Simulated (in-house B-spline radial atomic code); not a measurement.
Configurations of Rf5+, with energies counted from [Rn] 5f13. All numbers are computed (Dirac-Hartree-Fock, average of configuration; Fermi nucleus of rms radius 5.95324 fm) with an all-electron radial atomic-structure program (B-spline basis), not measured. Energies include first-order Breit, QED and recoil terms.

Occupations are held fixed; configurations that lie above the ionisation limit could autoionise.

```tsv
configuration	E - E(ref) (eV)	highest orbital	its <r> (bohr)
[Rn] 5f12 7p1	41.154	7p3/2	3.064
[Xe] 4f14 5d10 5f13 6s2 6p5 7s1	45.008	7s1/2	2.456
[Xe] 4f14 5d10 5f13 6s2 6p5 8s1	68.072	8s1/2	4.327
[Rn] 5f12 9g1	76.214	9g7/2	18.17
[Xe] 4f14 5d9 5f13 6s2 6p6 10p1	236.49	10p3/2	10.74
[Xe] 4f14 5d9 5f13 6s2 6p6 8g1	240.22	8g7/2	13.97
```

Question: Order these further configurations by energy, lowest first.
A. [Xe] 4f14 5d9 5f13 6s2 6p6 7s1
B. [Xe] 4f14 5d10 5f13 6s2 6p5 9s1
C. [Rn] 5f12 8g1
D. [Xe] 4f14 5d9 5f14 6s2 6p6
E. [Xe] 4f14 5d9 5f13 6s2 6p6 6g1

Answer: C (74.578 eV), B (78.364 eV), D (164.82 eV), A (195.56 eV), E (234.19 eV).

Question: How far above the reference does [Xe] 4f14 5d10 5f13 6s2 6p5 7d1 lie?

Answer: 67.983 eV; its least bound orbital is 7d5/2 with <r> = 3.916 bohr.

Run times: 13 timed runs behind this took 1.5 to 2.9 s of wall time each (median 2.1 s), on one thread (processor not recorded).
